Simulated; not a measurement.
Consider the hydrogenolysis of a C–Si bond: `N=CC([SiH3])Cl` + H₂ → `N=CCCl` + SiH₄.

Gas-phase electronic energies from the program, PBE0-D4/def2-TZVP geometries. CBS: MP2 limit from def2 TZ/QZ plus the TZ coupled-cluster correction, frozen cores. This one scheme is used for every species. Functionals use def2-TZVPP. B3LYP here is the variant with VWN-RPA as its local correlation; programs differ in this. Each species was taken in one conformer, which may not be the lowest.

CCSD(T)/CBS gives -7.7 kcal/mol.

Problem. Another level gave -9.7 kcal/mol. Which?
A. PBE0-D4/def2-TZVPP
B. B3LYP/def2-TZVPP
C. PBE-D4/def2-TZVPP
D. BHLYP-D4/def2-TZVPP

Solution. D. BHLYP-D4 -9.7, PBE-D4 -7.2, PBE0-D4 -8.5, B3LYP -11.4 kcal/mol.

Largest T1 diagnostic among the species: 0.012.

The D4 term adds +3.1 kcal/mol with B3LYP and +1.7 kcal/mol with PBE0; it sums over pairs of atoms, weighted by their polarisabilities, and B3LYP, whose exchange is more repulsive, gets the larger term. From BLYP to BHLYP (50 % exact exchange), in def2-TZVPP and without D4, ΔE moves by −1.6 kcal/mol. In def2-TZVPP, CCSD(T) changes the Hartree–Fock value by +6.3 kcal/mol (the triples alone add +1.4 kcal/mol) and MP2 changes it by +8.1 kcal/mol.

CCSD(T)/CBS has its own doubt, a few kJ/mol and more with outer-core shells, so smaller differences from it don't rank the levels.

Wall times of runs on species here (2 to 11 atoms): PBE0-D4/def2-TZVPP single point (4 runs), 0.05 to 3.9 s each; BHLYP-D4/def2-TZVPP single point (4 runs), 0.1 to 3.9 s each; PBE0-D4/def2-TZVP relaxation (4 runs), 0.15 to 39 s each; PBE0-D4/def2-TZVP vibrational analysis (4 runs), 0.15 s to 3.1 min each. They ran on 2 to 4 threads of Arm Neoverse V1 or Arm Neoverse V2 (where recorded). Some hosts were shared, and the program was a development build.
